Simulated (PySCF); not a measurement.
Isomers of C6H10OS, from PySCF 2.14.0, PBE0-D3(BJ)/def2-SVP geometry optimisation, gas phase. One conformer each, no zero-point energy, no frequencies.

Problem. Which is lowest in electronic energy at this level?
A. `[CH3:1][C:2]1=[CH:3][CH2:4][CH2:5][CH2:6][S@:7]1=[O:8]` with C2–C3–C4–C5 7°, C3–C4–C5–C6 -42°, C4–C5–C6–S7 70°, C5–C6–S7–O8 -166°: A = 2496, B = 1752, C = 1115 MHz, dipole 4.31 D
B. `[CH3:1][S:2]/[C:3]([CH3:4])=[CH:5]/[C:6]([CH3:7])=[O:8]` with C1–S2–C3–C4 180°, C3–C5–C6–C7 -179°: A = 3008, B = 994.5, C = 758.1 MHz, dipole 3.50 D
C. `[C@H]12CC[C@@H](CC2)[S@@]1=O`: A = 2709, B = 1850, C = 1736 MHz, dipole 4.14 D
D. `[CH3:1][O:2][C@H:3]1[CH2:4][CH2:5][C:6](=[S:7])[CH2:8]1` with C1–O2–C3–C4 73°, O2–C3–C4–C5 158°, C3–C4–C5–C6 -31°, C4–C5–C6–S7 -168°, C5–C6–C8–C3 12°: A = 5087, B = 850.0, C = 754.0 MHz, dipole 3.45 D

Solution. B. That is `CS/C(C)=C/C(C)=O`, 7.7 kcal/mol below the next.

| SMILES | mapped SMILES | E (Eh) | relative (kcal/mol) | relative (kJ/mol) | dipole (D) |
| --- | --- | --- | --- | --- | --- |
| CS/C(C)=C/C(C)=O | [CH3:1][S:2]/[C:3]([CH3:4])=[CH:5]/[C:6]([CH3:7])=[O:8] | -707.22347 | 0.0 | 0.0 | 3.50 |
| CO[C@H]1CCC(=S)C1 | [CH3:1][O:2][C@H:3]1[CH2:4][CH2:5][C:6](=[S:7])[CH2:8]1 | -707.21112 | 7.7 | 32.4 | 3.45 |
| O=[S@]1[C@H]2CC[C@@H]1CC2 | [O:1]=[S@:2]1[C@H:3]2[CH2:4][CH2:5][C@@H:6]1[CH2:7][CH2:8]2 | -707.20393 | 12.3 | 51.3 | 4.14 |
| CC1=CCCC[S@]1=O | [CH3:1][C:2]1=[CH:3][CH2:4][CH2:5][CH2:6][S@:7]1=[O:8] | -707.17632 | 29.6 | 123.8 | 4.31 |

As drawn, the lowest has a C=O bond, which the highest lacks; the highest has an S=O bond, which the lowest lacks.

Cost: 4 timed runs behind this (PBE0-D3(BJ)/def2-SVP geometry optimisation; inputs of 18 atoms) took 47 s to 2.1 min of wall time each, on one thread of AMD EPYC 9R14 (where recorded). Some hosts were shared, so the times are rough.
